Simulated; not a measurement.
# Abstraction of F: C3H6F2 + C2H7Si → C3H6F + C2H7FSi

Gas-phase species: C3H6F2 `FCCCF`, singlet; C2H7Si `CC[SiH2]`, doublet; C3H6F `[CH2]CCF`, doublet; C2H7FSi `CC[SiH2]F`, singlet. A radical takes F: the energy is the difference in strength between the C–F bond broken and the Si–F bond made.

Shapes, held fixed at every level: PBE0-D4/def2-TZVP. Flexible molecules stand in one conformer, not always the lowest. Programs: an electronic-structure code. Electronic energies: no zero-point or thermal term.

```tsv
level	kind	ΔE (kJ/mol)	core time (sum over the molecules)
MP2/def2-TZVPP	perturbation theory	-167.3	–
PBE-D4/def2-TZVPP	GGA	-143.1	36 s
r2SCAN-D4/def2-TZVPP	meta-GGA	-168.3	72 s
PBE0-D4/def2-TZVPP	global hybrid	-153.3	42 s
wB97M-V/def2-TZVPP	range-separated hybrid	-167.7	2.4 min
wB97X-V/def2-TZVPP	range-separated hybrid	-163.1	1.7 min
B2PLYP/def2-TZVPP	double hybrid	-168.9	69 s
```

B2PLYP/def2-TZVPP gives ΔE = -168.9 kJ/mol; the levels span -168.9 to -143.1. The median of the levels is -167.3. No measured value is set beside it here. Open shells run unrestricted. Core time is wall time times threads, on shared x86 and Arm servers, and rough.

Cost: 32 timed runs behind this (inputs of 10 to 11 atoms) took 2.2 s to 3.7 min of wall time each (median 6.5 s), on 1 to 4 threads of various AMD EPYC, Arm Neoverse and Intel Xeon processors (where recorded), plus one NVIDIA H100 GPU for 2 of the runs. Some hosts and some GPUs were shared with other jobs. The program was a development build.
